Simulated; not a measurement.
Results of a calculation; reference values are marked as such.
Species: neutral darmstadtium. Configuration: [Rn] 5f14 6d9 7s1 (a chosen configuration; the ground configuration is not known). Code: a radial shooting solver on a logarithmic mesh with Libxc functionals. Model: Dirac Kohn-Sham, XLYP, spin-unpolarised, spherical densities, finite nucleus; open shells are shared between the two j in proportion to 2j + 1; Fermi nuclear charge, rms radius 6.05 fm (estimated from 0.836 A^(1/3) + 0.57 fm).

Normalised radial functions P(r) = r R(r) (large component), r in bohr:

r           5f5/2
0.001596   0.0000
0.002198   0.0000
0.003003   0.0000
0.004102   0.0000
0.005604   0.0001
0.007656   0.0003
0.01046    0.0007
0.01429    0.0021
0.01952    0.0059
0.02667    0.0159
0.03673    0.0418
0.05018    0.0996
0.06855    0.2145
0.09365    0.4025
0.1279     0.6242
0.1748     0.7311
0.2388     0.5023
0.3262    -0.1399
0.4457    -0.9037
0.6137    -1.2871
0.8384    -1.0919
1.145     -0.6336
1.565     -0.2566
2.138     -0.0708
2.921     -0.0124
3.99      -0.0012
5.451     -0.0001
7.447     0.0000

5f5/2: eigenvalue -57.750 eV, 1 radial node at r = 0.308 bohr, <r> = 0.745 bohr, 90 % of the charge inside 1.13 bohr.

Cost: the calculation behind this needed 0.18 s (wall time) on one thread (processor not recorded).
